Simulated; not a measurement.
Coupled-cluster diagnostics for Si₄Ge⁻.

Geometry of the doublet (B3LYP-D4/def2-SVPD):

```xyz
5

Si    2.814    1.619   -0.848
Si    0.979    0.567   -0.298
Si   -0.121   -0.866    1.193
Si   -2.305   -1.389    0.786
Ge   -1.367    0.069   -0.832
```

Correlated methods freeze 29 core orbitals; core or outer-core shells of Ge are correlated, in sets that lack core-valence functions. Another isomer (doublet) lies 1.71 eV lower at PBE0-D4/def2-TZVPD; other spin states weren't run for this one.

**Question.** Estimate the CCSD(T) correlation energy, the shares of MP2 and (T), T1 and the reference's ⟨S²⟩ for: charge -1, doublet, own geometry in def2-SVPD; and the rough time on 4 threads of Arm Neoverse V2 on a shared host.

**Answer.** 
```json
{"state": "charge -1, doublet, own geometry", "basis": "def2-SVPD", "correlation (eV)": "-17.728", "MP2 share (%)": "88.7", "(T) share (%)": "6.9", "T1": "0.046", "⟨S²⟩ (pure)": "1.54 (0.75)", "wall time": "41 s", "remarks": "large T1, spin-contaminated"}
```
Customary marks for T1 are 0.02 (closed shells), 0.045 (open shells) and about 0.05 (3d metals). T1 exceeds 0.02 in 1 of 1 rows and 0.045 in 1; the higher it lies, the less the single-reference result can be trusted.
